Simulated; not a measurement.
All-electron atom: Mt I in [Rn] 5f14 6d7 7s2 (a chosen configuration; the ground configuration is not known).

Method: Dirac Kohn-Sham, exchange-only PBE, spin-unpolarised, spherical densities, finite nucleus; open shells are shared between the two j in proportion to 2j + 1; Fermi nuclear charge, rms radius 6.02 fm (estimated from 0.836 A^(1/3) + 0.57 fm); computed with a radial shooting solver on a logarithmic mesh with Libxc functionals.

Energy parts (eV):
part                   energy
total             -1195755.06
kinetic            1656982.64
electron-nucleus  -3265522.09
Hartree             430685.59
exchange            -17901.20

Orbitals (lengths in bohr, moments of r in powers of bohr; r(max) is where P^2 peaks):
1s1/2: occ. 2; eigenvalue (eV) -177782.5; <r^4> 7.435e-08; <r^2> 0.0001552; r(max) 0.005677; <r> 0.01035
2s1/2: occ. 2; eigenvalue (eV) -35636.23; <r^4> 9.092e-06; <r^2> 0.002214; r(max) 0.03651; <r> 0.04245
2p1/2: occ. 2; eigenvalue (eV) -34682.70; <r^4> 4.808e-06; <r^2> 0.001442; r(max) 0.02424; <r> 0.03319
2p3/2: occ. 4; eigenvalue (eV) -25386.54; <r^4> 0.00001328; <r^2> 0.002591; r(max) 0.03572; <r> 0.04605
3s1/2: occ. 2; eigenvalue (eV) -9465.993; <r^4> 0.0003261; <r^2> 0.01456; r(max) 0.1047; <r> 0.1121
3p1/2: occ. 2; eigenvalue (eV) -9001.578; <r^4> 0.0002646; <r^2> 0.01276; r(max) 0.09545; <r> 0.1038
3p3/2: occ. 4; eigenvalue (eV) -6768.554; <r^4> 0.0005503; <r^2> 0.01873; r(max) 0.1178; <r> 0.1267
3d3/2: occ. 4; eigenvalue (eV) -6037.862; <r^4> 0.0003331; <r^2> 0.01375; r(max) 0.08922; <r> 0.1082
3d5/2: occ. 6; eigenvalue (eV) -5643.041; <r^4> 0.0004025; <r^2> 0.01528; r(max) 0.09476; <r> 0.1145
4s1/2: occ. 2; eigenvalue (eV) -2653.734; <r^4> 0.006168; <r^2> 0.06566; r(max) 0.2319; <r> 0.2407
4p1/2: occ. 2; eigenvalue (eV) -2428.408; <r^4> 0.005976; <r^2> 0.06387; r(max) 0.2262; <r> 0.2364
4p3/2: occ. 4; eigenvalue (eV) -1799.513; <r^4> 0.01125; <r^2> 0.08823; r(max) 0.2673; <r> 0.2786
4d3/2: occ. 4; eigenvalue (eV) -1447.274; <r^4> 0.01078; <r^2> 0.08421; r(max) 0.2533; <r> 0.2704
4d5/2: occ. 6; eigenvalue (eV) -1342.737; <r^4> 0.01260; <r^2> 0.09124; r(max) 0.2641; <r> 0.2818
4f5/2: occ. 6; eigenvalue (eV) -879.5960; <r^4> 0.01060; <r^2> 0.07905; r(max) 0.2168; <r> 0.2615
4f7/2: occ. 8; eigenvalue (eV) -849.2055; <r^4> 0.01139; <r^2> 0.08216; r(max) 0.2214; <r> 0.2669
5s1/2: occ. 2; eigenvalue (eV) -662.8882; <r^4> 0.09198; <r^2> 0.2572; r(max) 0.4640; <r> 0.4793
5p1/2: occ. 2; eigenvalue (eV) -563.8988; <r^4> 0.1016; <r^2> 0.2683; r(max) 0.4692; <r> 0.4884
5p3/2: occ. 4; eigenvalue (eV) -388.1722; <r^4> 0.1920; <r^2> 0.3688; r(max) 0.5476; <r> 0.5731
5d3/2: occ. 4; eigenvalue (eV) -243.6816; <r^4> 0.2639; <r^2> 0.4232; r(max) 0.5690; <r> 0.6109
5d5/2: occ. 6; eigenvalue (eV) -218.4246; <r^4> 0.3127; <r^2> 0.4603; r(max) 0.5917; <r> 0.6372
6s1/2: occ. 2; eigenvalue (eV) -110.0460; <r^4> 1.778; <r^2> 1.122; r(max) 0.9349; <r> 1.003
6p1/2: occ. 2; eigenvalue (eV) -76.1962; <r^4> 2.494; <r^2> 1.310; r(max) 0.9883; <r> 1.081
5f5/2: occ. 6; eigenvalue (eV) -50.9232; <r^4> 0.8343; <r^2> 0.6916; r(max) 0.6493; <r> 0.7682
5f7/2: occ. 8; eigenvalue (eV) -46.0112; <r^4> 0.9327; <r^2> 0.7283; r(max) 0.6626; <r> 0.7878
6p3/2: occ. 4; eigenvalue (eV) -42.7755; <r^4> 5.860; <r^2> 1.985; r(max) 1.190; <r> 1.329
7s1/2: occ. 2; eigenvalue (eV) -7.3096; <r^4> 120.2; <r^2> 8.574; r(max) 2.286; <r> 2.739
6d3/2: occ. 2.8; eigenvalue (eV) -6.4047; <r^4> 35.36; <r^2> 4.277; r(max) 1.486; <r> 1.900
6d5/2: occ. 4.2; eigenvalue (eV) -4.2204; <r^4> 59.10; <r^2> 5.323; r(max) 1.587; <r> 2.102
7p1/2: occ. 0; eigenvalue (eV) -1.9525; <r^4> 635.6; <r^2> 18.18; r(max) 2.899; <r> 3.907

The highest occupied level is 6d5/2 at -4.220 eV. Summed over all electrons, <r^2> = 84.17 bohr^2, which gives a Langevin (diamagnetic) susceptibility term of -66.7 x 10^-6 cm^3/mol.

Cost: the run behind this needed 0.19 s of wall time on one thread (processor not recorded).
